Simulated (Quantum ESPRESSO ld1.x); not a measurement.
Species: Fr II. Configuration: [Rn].

Method: non-relativistic Kohn-Sham, revPBE, spin-unpolarised, spherical densities, point nucleus; relativity is left out, which matters for an element this heavy; computed with ld1.x of Quantum ESPRESSO 7.5.

Energy parts (hartree):
| part | energy |
|---|---|
| total | -22479.860 |
| kinetic | 22475.010 |
| electron-nucleus | -53378.800 |
| Hartree | 8822.356 |
| exchange-correlation | -398.426 |

Orbitals (lengths in bohr, moments of r in powers of bohr):
orbital  occ.  eigenvalue (hartree)       <r^4>
1s          2              -3285.59   4.108e-07
2s          2              -562.192  0.00006495
2p          6              -542.703  0.00004041
3s          2              -138.199    0.002132
3p          6              -128.800    0.001862
3d         10              -111.260    0.001206
4s          2              -33.0882     0.04342
4p          6              -28.8534     0.04541
4d         10              -20.9960     0.04938
4f         14              -10.2149     0.05826
5s          2              -6.69232      0.8745
5p          6              -5.15222       1.114
5d         10              -2.53501       2.187
6s          2              -1.01019       28.24
6p          6              -0.63569       53.56

The highest occupied level is 6p at -17.298 eV. Summed over all electrons, <r^2> = 69.33 bohr^2, which gives a Langevin (diamagnetic) susceptibility term of -54.9 x 10^-6 cm^3/mol. The density falls to 0.001 e/bohr^3 at r = 4.27 bohr. For comparison, the ionisation energy in NIST's Atomic Spectra Database is 22 eV (semi-empirical). In exact Kohn-Sham theory the highest level is minus the ionisation energy, but local and semilocal functionals leave it too shallow, through self-interaction and a potential that decays too fast; potentials with the right tail come closer. Virial ratio -V/T = 2.00022.

Timing: the calculation behind this took 0.68 s (wall time) on one thread (processor not recorded).
